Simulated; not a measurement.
Values are calculated unless marked as measured or tabulated.
All-electron atom: Ac+ in [Rn] 7s2.

Code: a radial shooting solver on a logarithmic mesh with Libxc functionals. Model: scalar-relativistic Kohn-Sham, r2SCAN, spin-unpolarised, spherical densities, finite nucleus; meta-GGA in the generalised Kohn-Sham scheme; Fermi nuclear charge, rms radius 5.6697 fm.

Energy parts (hartree):
part                       energy
total                 -25694.3526
kinetic                29796.7806
electron-nucleus      -64656.6181
Hartree                 9610.4549
exchange-correlation    -444.9700

Orbitals (lengths in bohr, moments of r in powers of bohr; <r^-3> diverges for s and p1/2; r(90%) holds 90 % of the orbital's charge):
| orbital | occ. | eigenvalue (hartree) | <1/r> | <r^-3> | <r^2> | r(90%) |
|---|---|---|---|---|---|---|
| 1s | 2 | -3936.625 | 115.7 | - | 0.0002873 | 0.0265 |
| 2s | 2 | -728.2662 | 27.27 | - | 0.004310 | 0.0939 |
| 2p | 6 | -611.8175 | 23.16 | 41320 | 0.003792 | 0.0909 |
| 3s | 2 | -182.3313 | 10.09 | - | 0.02757 | 0.228 |
| 3p | 6 | -149.5929 | 8.917 | 9917 | 0.02924 | 0.237 |
| 3d | 10 | -119.5934 | 8.295 | 1131 | 0.02433 | 0.223 |
| 4s | 2 | -45.81415 | 4.379 | - | 0.1286 | 0.483 |
| 4p | 6 | -35.06468 | 3.888 | 2555 | 0.1488 | 0.523 |
| 4d | 10 | -23.66986 | 3.508 | 263.8 | 0.1638 | 0.558 |
| 4f | 14 | -11.43185 | 3.152 | 57.58 | 0.1689 | 0.590 |
| 5s | 2 | -10.07332 | 1.934 | - | 0.5729 | 1.01 |
| 5p | 6 | -6.83497 | 1.675 | 566.3 | 0.7280 | 1.15 |
| 5d | 10 | -3.27079 | 1.372 | 46.47 | 1.051 | 1.41 |
| 6s | 2 | -1.79083 | 0.8165 | - | 2.876 | 2.28 |
| 6p | 6 | -1.01883 | 0.6576 | 90.38 | 4.312 | 2.82 |
| 7s | 2 | -0.34076 | 0.3149 | - | 17.68 | 5.68 |
| 6d | 0 | -0.29500 | 0.4099 | 3.854 | 11.24 | 4.74 |
| 7p | 0 | -0.19477 | 0.2529 | 12.79 | 26.94 | 6.97 |

The highest occupied level is 7s at -9.273 eV. The density falls to 0.001 e/bohr^3 at r = 5.19 bohr. The electron density at the nucleus is 5.308e+06 e/bohr^3 (large components only). Summed over all electrons, <r^2> = 88.66 bohr^2, which gives a Langevin (diamagnetic) susceptibility term of -70.2 x 10^-6 cm^3/mol. For comparison, the ionisation energy in NIST's Atomic Spectra Database is 11.75 eV (semi-empirical). In exact Kohn-Sham theory the highest level is minus the ionisation energy, but local and semilocal functionals leave it too shallow, through self-interaction and a potential that decays too fast; potentials with the right tail come closer.

Beside tabulated values, note that scalar-relativistic runs lack spin-orbit coupling.

The calculation behind this took 0.2 s (wall time) on one thread (processor not recorded).
